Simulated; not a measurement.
A nudged elastic band was laid between two geometries of CH₂FOSi (6 atoms, charge -1, multiplicity 1).

Method: RKS B3LYP-D4/def2-SVP.

- movable images: 7
- climbing image: yes
- spring: 5.0 eV/Å²
- optimiser: quadratic models (default)
- start path: IDPP
- force threshold: 0.03 eV/Å
- iteration limit: 60
- end points: relaxed

Image 0:

```xyz
6
Properties=species:S:1:pos:R:3
C -1.001 0.853 -1.009
Si -0.173 -0.363 -0.173
O 1.029 -0.639 1.036
F -0.470 -1.969 -0.469
H -0.704 1.882 -0.711
H 1.319 0.236 1.326
```

Image 8:

```xyz
6
Properties=species:S:1:pos:R:3
C -1.085 0.940 -1.093
Si -0.132 -0.075 -0.133
O 1.084 -0.108 1.091
F -0.268 -1.744 -0.266
H -0.889 2.018 -0.899
H 1.288 -1.031 1.299
```

Which bonds break or form, and what moves?

No bond is made or broken. The dihedral F4–Si2–O3–H6 goes from -180 to 0°.

Give the energies along the band, and the barrier.

The run converged. The highest image is number 4 of 0 to 8, 0.123 eV above the first end and 0.069 eV above the last; the last end lies 0.054 eV above the first. A vibrational analysis at the climbing image gives one clearly imaginary mode, 253i cm⁻¹: a first-order saddle point. Limits of this set-up: an anion without diffuse functions, the dipole of an ion depends on the origin.

```tsv
image	path coordinate (Å)	energy (eV)	dihedral F4–Si2–O3–H6 (°)
0	0.00	0.000	-180
1	0.24	0.021	-158
2	0.49	0.070	-134
3	0.73	0.110	-111
4	0.97	0.123	-89
5	1.25	0.110	-64
6	1.53	0.083	-41
7	1.81	0.062	-19
8	2.09	0.054	0
```

What is the geometry of the highest image?


```xyz
6
Properties=species:S:1:pos:R:3:forces:R:3
C -1.149 0.844 -0.992 -0.01 0.00 -0.01
Si -0.145 -0.275 -0.200 -0.02 -0.01 0.01
O 1.365 -0.371 0.640 0.02 0.00 0.00
F -0.643 -1.858 -0.004 0.00 0.00 0.00
H -0.653 1.843 -1.021 0.01 0.00 0.00
H 1.226 -0.183 1.577 -0.01 0.00 0.00
```

What are the harmonic wavenumbers there?

253i, 151, 259, 342, 629, 655, 698, 778, 823, 1044, 2973, 3810 cm⁻¹.

The band took 7 iterations and about 70 core-seconds.

Run time: 73 s on 1 thread of Intel(R) Xeon(R) Platinum 8488C (Sapphire Rapids) (shared host), peak memory 0.15 GiB.
